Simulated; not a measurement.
C3H3N, SMILES `[C-]#[N+][C]C` (lower singlet) (charge 0, multiplicity 1). This singlet lies 0.26 eV below the relaxed triplet at the level frozen-core fic-MRCISD+Q@CASSCF(2e,2o)/cc-pVTZ.

Cartesian coordinates (Å):
```xyz
7

C      2.5873     0.1504    -0.2391
N      1.4628    -0.2110    -0.0884
C      0.2828    -0.7460     0.1619
C     -0.8498     0.0885    -0.2867
H     -0.6390     1.1485    -0.4562
H     -1.7195    -0.0629     0.3523
H     -1.1245    -0.3676    -1.2529
```
Charge 0, multiplicity 1.

The restricted HF start is unstable towards unrestricted orbitals.

**Question.** Give the natural occupations of the active orbitals, the CASSCF energy and the corrected energy for the program with frozen-core SC-NEVPT2@CASSCF(2e,2o)/cc-pVTZ // B3LYP-D3(BJ)/def2-TZVP.

**Answer.** 
```
Quantity                   Result
-------------------  ------------
natural occupations    1.94, 0.06
CASSCF energy        -169.7391 Ha
corrected energy     -170.3369 Ha
```
